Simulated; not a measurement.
Reactions of CH₃FZn (`[CH3][Zn][F]`).

Gas-phase electronic energies from the program, PBE0-D4/def2-TZVP geometries. CBS: MP2 limit from def2 TZ/QZ plus the TZ coupled-cluster correction, frozen cores. This one scheme is used for every species. DFT in def2-TZVPP. Triplets are unrestricted, without spin–orbit coupling. For Ge, Se outer-core shells are correlated without core-valence functions, which leaves a few kJ/mol of doubt a bond. Scalar relativity is left out up to krypton. Each species was taken in one conformer, which may not be the lowest.

| reaction | ωB97M-V (eV) |
| --- | --- |
| `[CH3][Zn][F]` + `FC(F)(F)[SeH]` → `[CH3][Zn][Se]C(F)(F)F` + H–F | -0.34 |
| `[CH3][Zn][F]` → `[CH2]` (triplet) + `[F][ZnH]` | 4.83 |
| `[CH3][Zn][F]` + `C#CC[CH2][GeH3]` → `[CH3][Zn][CH2][CH2][GeH3]` + `C#CF` | 2.38 |
| `[CH3][Zn][F]` + `F[Si](F)(F)S` → `[CH3][Zn][S][Si](F)(F)F` + H–F | -0.38 |
| `[CH3][Zn][F]` + `N=CO` → `[CH3][Zn][O]C=N` + H–F | 0.47 |
| `[CH3][Zn][F]` + `BC[SiH2]S[SiH3]` → `B[CH2][Zn][CH3]` + `F[SiH2]S[SiH3]` | -0.66 |

**Question.** Give the CCSD(T)/CBS values in the same order. (An estimate is asked.)

**Answer.** The program gave: -0.39, 4.86, 2.53, -0.42, 0.39, -0.66 eV.

Largest T1 diagnostic: 0.018, for `[F][ZnH]`.

Wall times of runs on species here: PBE0-D4/def2-TZVP vibrational analysis (13 runs), 1.2 s to 8.5 min each. They ran on 2 to 4 threads of various AMD EPYC, Arm Neoverse and Intel Xeon processors (where recorded), plus one NVIDIA H100 GPU for 3 of the runs. Some shared hosts and GPUs; development build.
